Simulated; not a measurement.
Geometry optimisation, RHF/def2-SVP.

input.yaml

```yaml
crystal:
  periodic: [false, false, false]
  atoms:
    - { symbol: C, position_ang: [-0.519, -0.3497, -1.5746] }
    - { symbol: C, position_ang: [-0.5251, -1.0092, -0.4547] }
    - { symbol: S, position_ang: [0.9952, -1.2322, 0.4071] }
    - { symbol: B, position_ang: [0.8126, 0.2807, 1.5151] }
    - { symbol: O, position_ang: [1.2176, 1.5769, 1.0802] }
    - { symbol: H, position_ang: [-1.5092, -0.1637, -2.1123] }
    - { symbol: H, position_ang: [0.3571, 0.1516, -1.9898] }
    - { symbol: H, position_ang: [-1.3872, -1.4429, -0.0673] }
    - { symbol: H, position_ang: [0.1771, 0.1653, 2.5909] }
    - { symbol: H, position_ang: [0.464, 1.9721, 0.6084] }
basis:
  gaussian: { orbitals: def2-SVP }
hamiltonian:
  xc: hf
relax:
  f_tol: 0.015
  max_steps: 40
```

Launched with:

```bash
$ dft run input.yaml --threads 1 --pin off --max-ram 2048MiB --backend cpu --events-out ev --progress --plain --runs-dir out
```

Where does it end, and by what steps?

It converged. The force dipped under the threshold on the way, but the program's further checks kept it going. After 32 steps the energy has fallen by 1.488 eV; H10 moved furthest, 2.53 Å.

| step | energy less start (eV) | largest force component (eV/Å) | accepted |
| --- | --- | --- | --- |
| 0 | 0.0000 | 2.336 | yes |
| 2 | -0.2745 | 1.763 | yes |
| 4 | -0.6691 | 0.820 | yes |
| 6 | -0.9097 | 1.349 | yes |
| 8 | -1.0101 | 0.546 | yes |
| 10 | -1.1086 | 1.326 | yes |
| 12 | -1.3247 | 0.331 | yes |
| 14 | -1.4115 | 0.423 | yes |
| 16 | -1.4280 | 0.954 | no |
| 18 | -1.4501 | 0.126 | yes |
| 20 | -1.4622 | 0.295 | yes |
| 22 | -1.4774 | 0.152 | yes |
| 24 | -1.4818 | 0.056 | yes |
| 26 | -1.4844 | 0.232 | yes |
| 28 | -1.4870 | 0.031 | yes |
| 30 | -1.4875 | 0.042 | yes |
| 32 | -1.4876 | 0.003 | yes |

```xyz
10
Properties=species:S:1:pos:R:3
C -0.828 -1.030 -1.974
C -0.567 -0.526 -0.781
S 0.961 0.279 -0.383
B 0.721 0.760 1.352
O 1.727 1.408 1.958
H -1.777 -1.514 -2.169
H -0.119 -0.981 -2.791
H -1.296 -0.589 0.018
H -0.306 0.500 1.915
H 1.568 1.642 2.858
```

Whether the end is a true minimum wasn't checked by a vibrational analysis.

The run took 110 s on 1 thread of Intel(R) Xeon(R) Processor @ 2.70GHz, on a shared host, peak memory 0.2 GiB.
